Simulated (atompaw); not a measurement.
How hard is this P (Z = 15) PAW (atompaw) potential?

| Item | Value |
| --- | --- |
| Element | phosphorus (P) |
| Generator | atompaw 4.2.0.5 |
| Type | PAW |
| Functional | PBE |
| Relativity | scalar-relativistic |
| Frozen core | [Ne] |
| Valence charge | 5 |
| Reference configuration | 3s2 3p3 |
| Partial waves | 3s (bound): rc 1.95 bohr; 3s channel at -0.65 Ry: rc 1.95 bohr; 3p (bound): rc 1.95 bohr; 3p channel at 0.45 Ry: rc 1.95 bohr |
| Local potential | vpsmatchnc scheme with l = 2 at 0 Ry, radius 1.55 bohr |
| Core correction | smooth core density matched at 1.58 bohr |
| Augmentation charge | sinc compensation charge, radius 1.70 bohr; PAW radius 1.95 bohr; waves and projectors: custom rrkj vanderbiltortho |

The pseudo-atom Hamiltonian at the reference potential is diagonalised in spherical Bessel functions j_l(qr) that vanish at 20 bohr, with q² up to the cutoff. All-electron valence levels (Ry): 3s -1.0267, 3p -0.4047.

Task: How do the lowest levels (Ry) of each channel move with the cutoff, and are there ghosts?

Result:

| cutoff (Ry) | s #1 | s #2 | p #1 | d #1 | d #2 | f #1 | Σ f·Δε (mRy) |
| --- | --- | --- | --- | --- | --- | --- | --- |
| 8 | -1.0266 | -0.0279 | -0.3895 | 0.0640 | 0.1441 | 0.1141 | 46.2 |
| 10 | -1.0266 | -0.0279 | -0.3980 | 0.0639 | 0.1435 | 0.1141 | 20.7 |
| 12 | -1.0266 | -0.0279 | -0.4019 | 0.0638 | 0.1431 | 0.1141 | 8.8 |
| 18 | -1.0267 | -0.0279 | -0.4046 | 0.0637 | 0.1423 | 0.1141 | 0.8 |
| 21 | -1.0268 | -0.0279 | -0.4047 | 0.0637 | 0.1420 | 0.1141 | 0.3 |
| 25 | -1.0268 | -0.0279 | -0.4047 | 0.0636 | 0.1419 | 0.1141 | 0.1 |
| 400 | -1.3859 | -1.0268 | -0.4048 | 0.0635 | 0.1411 | 0.1141 | 0.0 |

Result: ghost state, extra bound levels that the all-electron valence spectrum of the same l lacks: s at -18.9 eV (a true bound ghost makes a file unfit for plane-wave use); 10 mRy is reached at 12 Ry and 1 mRy at 18 Ry.

The atompaw run behind this took 1.3 s of wall time on one thread (processor not recorded).
